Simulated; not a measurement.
C2H8Se2Si (`C[Se][SiH2][Se]C`) at its PBE0-D4/def2-TZVP geometry, where that method's forces vanish. Total charge 0; spin multiplicity 1.

```json
{"atom": "C1", "x (Å)": "1.087", "y (Å)": "-0.138", "z (Å)": "2.078"}
{"atom": "Se2", "x (Å)": "1.798", "y (Å)": "0.518", "z (Å)": "0.378"}
{"atom": "Si3", "x (Å)": "-0.111", "y (Å)": "1.485", "z (Å)": "-0.371"}
{"atom": "Se4", "x (Å)": "-1.839", "y (Å)": "0.023", "z (Å)": "-0.513"}
{"atom": "C5", "x (Å)": "-0.983", "y (Å)": "-1.245", "z (Å)": "-1.732"}
{"atom": "H6", "x (Å)": "1.838", "y (Å)": "-0.807", "z (Å)": "2.492"}
{"atom": "H7", "x (Å)": "0.916", "y (Å)": "0.694", "z (Å)": "2.758"}
{"atom": "H8", "x (Å)": "0.161", "y (Å)": "-0.683", "z (Å)": "1.899"}
{"atom": "H9", "x (Å)": "0.258", "y (Å)": "2.053", "z (Å)": "-1.693"}
{"atom": "H10", "x (Å)": "-0.603", "y (Å)": "2.547", "z (Å)": "0.544"}
{"atom": "H11", "x (Å)": "-1.619", "y (Å)": "-2.128", "z (Å)": "-1.759"}
{"atom": "H12", "x (Å)": "-0.907", "y (Å)": "-0.813", "z (Å)": "-2.728"}
{"atom": "H13", "x (Å)": "0.003", "y (Å)": "-1.507", "z (Å)": "-1.352"}
```

Q: For each bond, give half the difference of the two atoms' forces along it (eV/Å; positive pushes the atoms apart) under PBE-D4, r2SCAN-D4, B3LYP-D4, ωB97M-V in def2-TZVPP. (Estimate.)

A: Computed: 
```json
{"bond": "C1–Se2", "length (Å)": "1.957", "PBE-D4": "0.21", "r2SCAN-D4": "0.19", "B3LYP-D4": "0.33", "ωB97M-V": "0.06"}
{"bond": "C1–H6", "length (Å)": "1.088", "PBE-D4": "0.10", "r2SCAN-D4": "-0.05", "B3LYP-D4": "-0.10", "ωB97M-V": "-0.05"}
{"bond": "C1–H7", "length (Å)": "1.088", "PBE-D4": "0.09", "r2SCAN-D4": "-0.05", "B3LYP-D4": "-0.08", "ωB97M-V": "-0.06"}
{"bond": "C1–H8", "length (Å)": "1.089", "PBE-D4": "0.09", "r2SCAN-D4": "-0.05", "B3LYP-D4": "-0.10", "ωB97M-V": "-0.06"}
{"bond": "Se2–Si3", "length (Å)": "2.267", "PBE-D4": "0.12", "r2SCAN-D4": "0.03", "B3LYP-D4": "0.16", "ωB97M-V": "0.01"}
{"bond": "Si3–Se4", "length (Å)": "2.267", "PBE-D4": "0.12", "r2SCAN-D4": "0.03", "B3LYP-D4": "0.16", "ωB97M-V": "0.01"}
{"bond": "Si3–H9", "length (Å)": "1.486", "PBE-D4": "0.08", "r2SCAN-D4": "-0.02", "B3LYP-D4": "-0.14", "ωB97M-V": "-0.13"}
{"bond": "Si3–H10", "length (Å)": "1.486", "PBE-D4": "0.08", "r2SCAN-D4": "-0.02", "B3LYP-D4": "-0.14", "ωB97M-V": "-0.13"}
{"bond": "Se4–C5", "length (Å)": "1.957", "PBE-D4": "0.21", "r2SCAN-D4": "0.19", "B3LYP-D4": "0.33", "ωB97M-V": "0.06"}
{"bond": "C5–H11", "length (Å)": "1.088", "PBE-D4": "0.10", "r2SCAN-D4": "-0.05", "B3LYP-D4": "-0.10", "ωB97M-V": "-0.05"}
{"bond": "C5–H12", "length (Å)": "1.088", "PBE-D4": "0.09", "r2SCAN-D4": "-0.05", "B3LYP-D4": "-0.08", "ωB97M-V": "-0.06"}
{"bond": "C5–H13", "length (Å)": "1.089", "PBE-D4": "0.09", "r2SCAN-D4": "-0.05", "B3LYP-D4": "-0.10", "ωB97M-V": "-0.06"}
```

B3LYP here is the variant with VWN-RPA as its local correlation; programs differ in this.

Wall-clock times of runs on this molecule (13 atoms): PBE-D4/def2-TZVPP single point, 7.5 s; PBE0-D4/def2-TZVPP single point, 7.5 s; B3LYP-D4/def2-TZVPP single point, 13 s; B97M-V/def2-TZVPP single point, 14 s; PBE0-D4/def2-TZVP relaxation, 61 s; PBE0-D4/def2-TZVP vibrational analysis, 7.8 min. They ran on 4 threads of Intel Xeon Platinum 8175M. The hosts were shared, so the times are rough. The program was a development build.
